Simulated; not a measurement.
All-electron atom: Es LXXIX in [Ar] 3d3.

Method: scalar-relativistic Kohn-Sham, r2SCAN, spin-polarised, spherical densities, finite nucleus; open shells are filled with parallel spins first (spin-orbit coupling, left out, can overturn this in heavy ions); meta-GGA in the generalised Kohn-Sham scheme; Fermi nuclear charge, rms radius 5.85 fm (estimated from 0.836 A^(1/3) + 0.57 fm); computed with a radial shooting solver on a logarithmic mesh with Libxc functionals.

Energy parts (Ry):
part                        energy
total                  -52985.7765
kinetic                 67104.0408
electron-nucleus      -124810.1457
Hartree                  5298.2333
exchange-correlation     -577.9049

Orbitals (lengths in bohr, moments of r in powers of bohr; r(90%) holds 90 % of the orbital's charge):
| orbital | occ. | eigenvalue (Ry) | <r> | r(90%) |
|---|---|---|---|---|
| 1s up | 1 | -10716.60 | 0.01219 | 0.0228 |
| 1s down | 1 | -10716.60 | 0.01219 | 0.0228 |
| 2s up | 1 | -2449.853 | 0.05087 | 0.0797 |
| 2s down | 1 | -2447.794 | 0.05083 | 0.0796 |
| 2p up | 3 | -2071.042 | 0.04836 | 0.0792 |
| 2p down | 3 | -2069.216 | 0.04831 | 0.0791 |
| 3s up | 1 | -940.9792 | 0.1267 | 0.185 |
| 3s down | 1 | -938.3199 | 0.1268 | 0.186 |
| 3p up | 3 | -833.6129 | 0.1304 | 0.194 |
| 3p down | 3 | -831.0617 | 0.1306 | 0.194 |
| 3d up | 3 | -762.1099 | 0.1173 | 0.179 |
| 3d down | 0 | -758.7878 | 0.1176 | 0.179 |

The highest occupied level is 3d up at -10369.0 eV. The density falls to 0.001 e/bohr^3 at r = 0.44 bohr. For comparison, the ionisation energy in NIST's Atomic Spectra Database is 10590 eV (theoretical). In exact Kohn-Sham theory the highest level is minus the ionisation energy, but local and semilocal functionals leave it too shallow, through self-interaction and a potential that decays too fast; potentials with the right tail come closer.

Time and hardware: the calculation behind this took 0.13 s of wall time on one thread (processor not recorded).
